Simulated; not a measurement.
Saddle point of C2H8OSi, singlet (C₂H₈OSi (CC[SiH2]O) → SiH₄O ([OH][SiH3]) + C₂H₄ (C=C); bonds formed: Si1–H4; bonds broken: Si1–C2, C3–H4), PBE0-D4/def2-TZVP structure:

```xyz
12
angstrom
Si 0.4418 0.7459 -0.3361
C -0.0044 -1.3577 0.0379
C -1.1525 -0.7207 0.5172
H -1.0055 0.8669 0.3299
H -0.1576 0.4524 -1.6574
H 1.0531 0.6463 1.0204
O 1.4455 1.9355 -0.9404
H 0.7250 -1.7312 0.7436
H -0.0390 -1.8556 -0.9215
H -2.0591 -0.7128 -0.0777
H -1.2960 -0.5874 1.5838
H 2.0488 2.3183 -0.2999
```

Energies are electronic, without zero-point energy. Barriers and step energies count from the start structure reached by relaxing down the imaginary mode; all methods use the PBE0-D4 structures, on which another method's saddle can fall below an end. Computed with an electronic-structure code (basis: def2-TZVPP, with def2-QZVPP for the basis limit); correlated methods freeze the cores. B3LYP uses VWN-RPA correlation. Extrapolation: Hartree–Fock as exp(−7.88 √X), correlation as X^−2.97.

| method | barrier (kcal/mol) | step energy (kcal/mol) |
| --- | --- | --- |
| SPW92 | 59.51 | 40.56 |
| PBE-D4 | 62.59 | 34.08 |
| BLYP-D4 | 66.09 | 28.20 |
| r2SCAN-D4 | 66.91 | 34.82 |
| B97M-V | 68.99 | 33.68 |
| PBE0-D4 | 69.04 | 36.60 |
| B3LYP-D4 | ? | 30.82 |
| r2SCAN0-D4 | 71.33 | 36.62 |
| BHLYP-D4 | 78.37 | 32.95 |
| CAM-B3LYP-D4 | 74.46 | 32.94 |
| wB97X-V | ? | 35.11 |
| wB97M-V | 71.41 | 33.48 |
| B2PLYP | 72.41 | 31.47 |
| PBE-QIDH | ? | 37.52 |
| RPA on PBE | 71.67 | 30.41 |
| HF | 89.86 | 28.55 |
| MP2 | 72.82 | 34.48 |
| CCSD | 76.28 | 32.17 |
| CCSD(T) | 72.66 | 31.91 |

**Question.** Fill in the withheld barriers. (To be estimated.)

**Answer.** By the calculation: B3LYP-D4 71.08; wB97X-V 74.29; PBE-QIDH 73.32 kcal/mol. Each is the energy of the saddle less that of the start structure, by the same method.

For comparison, the barrier by CCSD(T) at an estimated basis limit (MP2 extrapolated from triple and quadruple zeta, plus CCSD(T) − MP2 in triple zeta) is 72.75 kcal/mol.

The T1 diagnostic stays at or below 0.016.

Labels in which every atom is bracketed show which atoms are joined, not bond orders.

For scale, one of the runs: CCSD(T)/def2-TZVPP, 247 basis functions, launched by `dft run in.yaml --threads 4 --pin off --events-out ev --progress --plain --max-ram 9574MiB`. The run took 120 s on 4 CPU threads of an Arm Neoverse V1 (shared host), with 5.1 GiB of host memory at its peak.
